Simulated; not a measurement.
Consider the ligand exchange at the Sn–N bond: `C[N](C)[SnH2][OH]` + CH₃OH → `C[O][SnH2][OH]` + `CNC`.

Program: an electronic-structure code. Geometries: PBE0-D4/def2-TZVP. ΔE: electronic, gas phase. CBS: MP2 limit from def2 TZ/QZ plus the TZ coupled-cluster correction, frozen cores. This one scheme is used for every species. DFT in def2-TZVPP. def2 core potentials past Kr. For Sn outer-core shells are correlated without core-valence functions, which leaves a few kJ/mol of doubt a bond. One conformer a species, not always the lowest.

```json
{"level": "ωB97X-V", "ΔE (kJ/mol)": "-26.4"}
{"level": "ωB97M-V", "ΔE (kJ/mol)": "-24.5"}
{"level": "HF/def2-TZVPP", "ΔE (kJ/mol)": "-38.4"}
{"level": "MP2/def2-TZVPP", "ΔE (kJ/mol)": "-16.9"}
{"level": "SCS-MP2/def2-TZVPP", "ΔE (kJ/mol)": "-21.6"}
{"level": "MP2/def2-QZVPP", "ΔE (kJ/mol)": "-17.6"}
{"level": "SCS-MP2/def2-QZVPP", "ΔE (kJ/mol)": "-22.3"}
{"level": "MP2/CBS(def2)", "ΔE (kJ/mol)": "-17.8"}
```

Question: What does CCSD(T)/CBS give? (Estimate.)

Answer: the program gave: -20.9 kJ/mol. The listed levels differ from it by -5.5, -3.6, -17.5, 4.0, -0.7, 3.3, -1.4, 3.1 kJ/mol.

Largest T1 diagnostic among the species: 0.014.

In def2-TZVPP, CCSD(T) changes the Hartree–Fock value by +18.4 kJ/mol (the triples alone add +2.3 kJ/mol) and MP2 changes it by +21.5 kJ/mol. The D4 term adds +7.1 kJ/mol with B3LYP and +4.1 kJ/mol with PBE0; it sums over pairs of atoms, weighted by their polarisabilities, and B3LYP, whose exchange is more repulsive, gets the larger term.

B3LYP here is the variant with VWN-RPA as its local correlation; programs differ in this.

CCSD(T)/CBS has its own doubt, a few kJ/mol and more with outer-core shells, so smaller differences from it don't rank the levels.

Wall times of runs on species here (6 to 14 atoms): PBE0-D4/def2-TZVPP single point (4 runs), 1.2 to 3.1 s each on 2 threads, plus one NVIDIA H100 GPU for one of the runs; CCSD(T)/def2-QZVPP single point, 87 s on 2 threads. The processor was AMD EPYC 7R13 (where recorded). Some hosts and some GPUs were shared, so the times are rough. The program was a development build.
